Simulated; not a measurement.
Consider the redistribution: `CB(F)[CH2][AlH2]` + `C[SiH3]` → `CB(F)[SiH3]` + `C[CH2][AlH2]`.

Gas-phase electronic energies from the program, PBE0-D4/def2-TZVP geometries. CCSD(T)/CBS is the MP2 limit (def2-TZVPP, def2-QZVPP) plus CCSD(T) − MP2 in def2-TZVPP, frozen cores. This one scheme is used for every species. Functionals use def2-TZVPP. One conformer a species, not always the lowest.

(1) Is it downhill or uphill in electronic energy at CCSD(T)/CBS, and by how much? (Estimate.)

(2) What do these levels give: BHLYP-D4, ωB97X-V, r2SCAN, LC-ωPBE, MP2/def2-TZVPP, MP2/def2-QZVPP? (Estimate.)

Largest T1 diagnostic among the species: 0.013.

Results:

(1) The program gave: Uphill: ΔE = +29.0 kcal/mol.

(2) The calculation gave: BHLYP-D4 29.3, ωB97X-V 28.1, r2SCAN 29.8, LC-ωPBE 28.5, MP2/def2-TZVPP 31.0, MP2/def2-QZVPP 31.1 kcal/mol.

From PBE to PBE0 (25 % exact exchange), in def2-TZVPP and without D4, ΔE moves by +1.2 kcal/mol. Leaving LDA and LC-ωPBE aside and taking each functional with its dispersion term where it has one, the values, not all of them listed here, spread over 3.5 kcal/mol, from revPBE-D4 to r2SCAN0-D4. LDA lies +1.4 kcal/mol from PBE without D4. At CCSD(T), def2-SVP lies −2.1 kcal/mol from the extrapolated value and def2-TZVPP −0.1 kcal/mol.

Wall-clock times of runs on species here (8 to 12 atoms): revPBE-D4/def2-TZVPP single point (4 runs), 0.65 to 2.7 s each; PBE0-D4/def2-TZVP vibrational analysis (4 runs), 18 s to 2.4 min each. They ran on 2 to 4 threads of AMD EPYC 7B13 or Arm Neoverse V2 (where recorded). Some hosts were shared, so the times are rough. The program was a development build.
